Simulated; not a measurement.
Reaction: HgBr2 (SMILES [Br][Hg][Br]) → HgBr2+ (parent SMILES [Br][Hg][Br], doublet) + e-
Each species at its own B3LYP-D3(BJ)/def2-TZVP minimum.

Wanted: adiabatic ionisation energy (electronic), in eV. Open shells are spin-unrestricted; no spin-orbit coupling. Cores are frozen in correlated methods (noble-gas shells, and filled d and f shells in the p block). Past Kr the def2 sets carry scalar-relativistic core potentials. CBS(X,Y): correlation extrapolated as X^-3, Hartree-Fock from the larger set. A bracket is a step between two methods taken in the basis named. Spin-orbit terms, left out, reach several kcal/mol for Br and I, and more for heavier atoms. The spin of Br2Hg+ (parent SMILES [Br][Hg][Br], doublet) was assumed, and the state is the lowest solution found for it.

CCSD(T)/CBS(def2-TZVPP,def2-QZVPP) + [CCSDT(Q) - CCSD(T)]/def2-SVP gives 10.71 eV.

What does PBE/def2-TZVPD give here, and how do the other levels compare?

PBE gives 9.97 eV, 0.74 eV below it. Differences of the others: wB97M-V/def2-TZVPD 0.07; B2PLYP/def2-TZVPD -0.13; CCSD(T)/CBS(def2-TZVPP,def2-QZVPP) 0.19 eV. The last is the step from CCSD(T) to CCSDT(Q) with its sign reversed (the step lowers the ionisation energy), taken only in the small def2-SVP basis. It is unusually large, which hints at a poor, possibly symmetry-broken, unrestricted reference for the cation, so differences of this size or less don't rank the levels. PBE's is well beyond it.
